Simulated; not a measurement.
Cost and result for the atomization energy of C₂H₇BSi, SMILES `B1C[SiH2]C1` (11 atoms, 11 bonds).

```xyz
11

B     0.5336   -0.9676    0.2848
C    -0.0024    0.0740    1.3079
Si   -0.8246    0.6269   -0.3288
C     0.7149   -0.2313   -1.0731
H     0.3128   -2.1424    0.3689
H     0.6517    0.9302    1.5041
H    -0.5304   -0.2287    2.2063
H    -2.1370    0.0143   -0.6456
H    -0.8880    2.0948   -0.5361
H     0.7412   -0.7700   -2.0147
H     1.4283    0.5997   -1.0736
```

Charge 0, multiplicity 1. The structure was optimised at the PBE0-D4/def2-TZVP level. Program: an electronic-structure code. All runs use 2 threads of an Arm Neoverse V1 on a shared host. Times are those of one run each, without the atoms' runs, and a repeat can differ threefold. Electronic energies, without spin–orbit coupling; frozen cores. CCSD(T)/CBS adds CCSD(T) − MP2 in def2-TZVPP to the MP2 limit, and its time is that of the two runs behind it. T1 = 0.012.

CCSD(T)/CBS is a level of theory with its own doubt, some kJ/mol a heavy atom from the limit and from the frozen cores, so smaller differences don't rank the functionals.

```csv
level,functions,wall time,atomization (kcal/mol),difference from CCSD(T)/CBS,per bond
LDA (SPW92)/def2-TZVPP,233,2.3 s,1093.3,124.5,11.3
BLYP-D4/def2-TZVPP,233,4 s,962.9,-5.9,-0.5
CCSD(T)/def2-SVP,95,4.8 s,924.2,-44.6,-4.1
BHLYP-D4/def2-TZVPP,233,6.5 s,955.5,-13.3,-1.2
CAM-B3LYP-D4/def2-TZVPP,233,7.5 s,975.2,6.4,0.6
r2SCAN-D4/def2-TZVPP (with forces),233,9.1 s,978.1,9.3,0.8
r2SCANh-D4/def2-TZVPP,233,9.5 s,975.0,6.2,0.6
PBE-QIDH/def2-TZVPP,233,12 s,972.1,3.3,0.3
B97M-V/def2-TZVPP,233,18 s,979.5,10.7,1.0
ωB97M-V/def2-TZVPP (with forces),233,24 s,976.2,7.4,0.7
MP2/def2-QZVPP,451,54 s,969.9,1.1,0.1
CCSD(T)/def2-TZVPP,233,9.8 min,947.7,-21.1,-1.9
CCSD(T)/CBS(def2),–,11 min,968.8,0.0,0.0
```

In def2-TZVPP, CCSD(T) changes the Hartree–Fock value by +203.1 kcal/mol (the triples alone add +11.5 kcal/mol) and MP2 changes it by +212.8 kcal/mol; breaking electron pairs costs correlation energy, which Hartree–Fock lacks. The D4 term adds +8.3 kcal/mol with B3LYP and +4.3 kcal/mol with PBE0; it sums over pairs of atoms, weighted by their polarisabilities, and B3LYP, whose exchange is more repulsive, gets the larger term. From BLYP to BHLYP (50 % exact exchange), in def2-TZVPP and without D4, the atomization energy moves by −2.1 kcal/mol: exact exchange takes away binding that semilocal exchange gives to molecules.

B3LYP here is the variant with VWN-RPA as its local correlation; programs differ in this.
